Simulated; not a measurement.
Geometry optimisation, DFT PBE-D3(BJ), scalar-relativistic, plane waves, PAW.

Input file:

```yaml
crystal:
  lattice:
    - [9.864, 0.0, 0.0]
    - [-4.932, 8.542475, 0.0]
    - [0.0, 0.0, 11.0]
  atoms:
    - { symbol: C, position: [0.0, 0.0, 0.09090909] }
    - { symbol: C, position: [0.16666666, 0.08333333, 0.09090909] }
    - { symbol: C, position: [-1.0e-08, 0.24999999, 0.09090909] }
    - { symbol: C, position: [0.16666666, 0.33333332, 0.09090909] }
    - { symbol: C, position: [-1.0e-08, 0.49999998, 0.09090909] }
    - { symbol: C, position: [0.16666665, 0.5833333, 0.09090909] }
    - { symbol: C, position: [-2.0e-08, 0.74999996, 0.09090909] }
    - { symbol: C, position: [0.16666665, 0.83333329, 0.09090909] }
    - { symbol: C, position: [0.25, 0.0, 0.09090909] }
    - { symbol: C, position: [0.41666666, 0.08333333, 0.09090909] }
    - { symbol: C, position: [0.24999999, 0.24999999, 0.09090909] }
    - { symbol: C, position: [0.41666666, 0.33333332, 0.09090909] }
    - { symbol: C, position: [0.24999999, 0.49999998, 0.09090909] }
    - { symbol: C, position: [0.41666665, 0.5833333, 0.09090909] }
    - { symbol: C, position: [0.24999998, 0.74999996, 0.09090909] }
    - { symbol: C, position: [0.41666665, 0.83333329, 0.09090909] }
    - { symbol: C, position: [0.5, 0.0, 0.09090909] }
    - { symbol: C, position: [0.66666666, 0.08333333, 0.09090909] }
    - { symbol: C, position: [0.49999999, 0.24999999, 0.09090909] }
    - { symbol: C, position: [0.66666666, 0.33333332, 0.09090909] }
    - { symbol: C, position: [0.49999999, 0.49999998, 0.09090909] }
    - { symbol: C, position: [0.66666665, 0.5833333, 0.09090909] }
    - { symbol: C, position: [0.49999998, 0.74999996, 0.09090909] }
    - { symbol: C, position: [0.66666665, 0.83333329, 0.09090909] }
    - { symbol: C, position: [0.75, 0.0, 0.09090909] }
    - { symbol: C, position: [0.91666666, 0.08333333, 0.09090909] }
    - { symbol: C, position: [0.74999999, 0.24999999, 0.09090909] }
    - { symbol: C, position: [0.91666666, 0.33333332, 0.09090909] }
    - { symbol: C, position: [0.74999999, 0.49999998, 0.09090909] }
    - { symbol: C, position: [0.91666665, 0.5833333, 0.09090909] }
    - { symbol: C, position: [0.74999998, 0.74999996, 0.09090909] }
    - { symbol: C, position: [0.91666665, 0.83333329, 0.09090909] }
    - { symbol: Cl, position: [0.49999999, 0.24999999, 0.25636364] }
    - { symbol: H, position: [0.38888889, -0.05555555, 0.14181818] }
basis:
  ecutwfc: 420.0
kpoints:
  mp_grid: { grid: [2, 2, 1] }
hamiltonian:
  xc: pbe
  dispersion: d3bj
  pseudopotentials: { kind: paw, paw: { folder: soft_1 } }
scf:
  occupations: { method: gaussian, width: 0.05 }
  lower_state_search: "off"
relax:
  f_tol: 0.03
  max_steps: 60
  adjacent_minimum: "off"
```

Command:

```bash
$ dft run input.yaml --threads 2 --pin off --max-ram 5120MiB --backend cpu --events-out ev --progress --plain --runs-dir out
```

Problem. Where does it end, and by what steps?

Solution. It converged. The force dipped under the threshold on the way, but the program's further checks kept it going. Limits of this set-up: slab without dipole correction. After 32 steps the energy has fallen by 7.884 eV; Cl33 moved furthest, 2.89 Å. Parted: C17–H34 (1.10 → 2.28 Å), C19–Cl33 (1.82 → 4.33 Å). Joined: Cl33–H34 (2.93 → 1.30 Å).

```json
{"step": "0", "energy less start (eV)": "0.0000", "largest force component (eV/Å)": "7.572", "accepted": "yes"}
{"step": "2", "energy less start (eV)": "-3.4265", "largest force component (eV/Å)": "1.558", "accepted": "yes"}
{"step": "4", "energy less start (eV)": "-4.4500", "largest force component (eV/Å)": "1.214", "accepted": "yes"}
{"step": "6", "energy less start (eV)": "-5.3298", "largest force component (eV/Å)": "0.832", "accepted": "yes"}
{"step": "8", "energy less start (eV)": "-5.8251", "largest force component (eV/Å)": "0.626", "accepted": "yes"}
{"step": "10", "energy less start (eV)": "-6.4756", "largest force component (eV/Å)": "1.780", "accepted": "yes"}
{"step": "12", "energy less start (eV)": "-7.4923", "largest force component (eV/Å)": "1.832", "accepted": "yes"}
{"step": "14", "energy less start (eV)": "-7.8255", "largest force component (eV/Å)": "0.313", "accepted": "yes"}
{"step": "16", "energy less start (eV)": "-7.8805", "largest force component (eV/Å)": "0.020", "accepted": "yes"}
{"step": "18", "energy less start (eV)": "-7.8811", "largest force component (eV/Å)": "0.044", "accepted": "yes"}
{"step": "20", "energy less start (eV)": "-7.8816", "largest force component (eV/Å)": "0.027", "accepted": "yes"}
{"step": "22", "energy less start (eV)": "-7.8825", "largest force component (eV/Å)": "0.083", "accepted": "yes"}
{"step": "24", "energy less start (eV)": "-7.8833", "largest force component (eV/Å)": "0.093", "accepted": "yes"}
{"step": "26", "energy less start (eV)": "-7.8839", "largest force component (eV/Å)": "0.050", "accepted": "yes"}
{"step": "28", "energy less start (eV)": "-7.8842", "largest force component (eV/Å)": "0.044", "accepted": "yes"}
{"step": "30", "energy less start (eV)": "-7.8843", "largest force component (eV/Å)": "0.004", "accepted": "yes"}
{"step": "32", "energy less start (eV)": "-7.8844", "largest force component (eV/Å)": "0.001", "accepted": "yes"}
```

```xyz
34
Lattice="9.8640 0.0000 0.0000 -4.9320 8.5425 0.0000 0.0000 0.0000 11.0000" Properties=species:S:1:pos:R:3
C -0.062 0.047 0.901
C 1.170 0.759 0.900
C -1.295 2.182 0.900
C -0.062 2.894 0.901
C -2.528 4.318 0.901
C -1.295 5.029 0.900
C -3.761 6.453 0.901
C -2.528 7.165 0.898
C 2.403 0.046 0.897
C 3.635 0.759 0.893
C 1.171 2.182 0.900
C 2.403 2.894 0.900
C -0.062 4.318 0.900
C 1.171 5.029 0.900
C -1.296 6.453 0.897
C -0.062 7.163 0.893
C 4.870 0.047 0.892
C 6.105 0.759 0.892
C 3.636 2.183 0.896
C 4.870 2.894 0.898
C 2.404 4.318 0.901
C 3.637 5.030 0.901
C 1.171 6.453 0.897
C 2.404 7.165 0.898
C 7.337 0.047 0.896
C 8.569 0.759 0.899
C 6.103 2.183 0.896
C 7.336 2.894 0.899
C 4.870 4.318 0.901
C 6.103 5.030 0.901
C 3.637 6.453 0.901
C 4.870 7.165 0.901
Cl 4.911 0.094 4.464
H 4.889 0.078 3.167
```

Whether the end is a true minimum wasn't checked by a vibrational analysis.

The run took 4.9 min on 2 threads of Arm Neoverse V1, on a shared host, peak memory 1.5 GiB.
